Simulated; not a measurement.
Species: CF2 (charge 0, triplet). SMILES: [C](F)F
Geometry: optimised at B3LYP-D3(BJ)/def2-TZVP.

Property: vertical ionisation energy (to the doublet state of charge +1; each state is the SCF solution reached for its spin), in eV. Correlated levels leave the core frozen; radicals and triplets are spin-unrestricted; no spin-orbit term is included. No relativistic terms. Basis-set limits of correlation are two-point, X^-3; Hartree-Fock from the larger set. The bracket is a focal-point correction in the basis named.

Level to compare with: RI-MP2/CBS(aug-cc-pVTZ,aug-cc-pVQZ)+[CCSD(T)-MP2]/aug-cc-pVTZ. Differences from it are not errors.

Problem. Rank these functionals by how close they come to RI-MP2/CBS(aug-cc-pVTZ,aug-cc-pVQZ)+[CCSD(T)-MP2]/aug-cc-pVTZ, closest first: B3LYP/def2-TZVPD; CAM-B3LYP/def2-TZVPD; SVWN5/def2-TZVPD; B2PLYP/def2-TZVPD.

Solution. B3LYP/def2-TZVPD (global hybrid, 9.61 eV, difference 0.07), B2PLYP/def2-TZVPD (double hybrid, 9.45 eV, difference -0.09), SVWN5/def2-TZVPD (LDA, 9.38 eV, difference -0.16), CAM-B3LYP/def2-TZVPD (range-separated hybrid, 9.73 eV, difference 0.19)
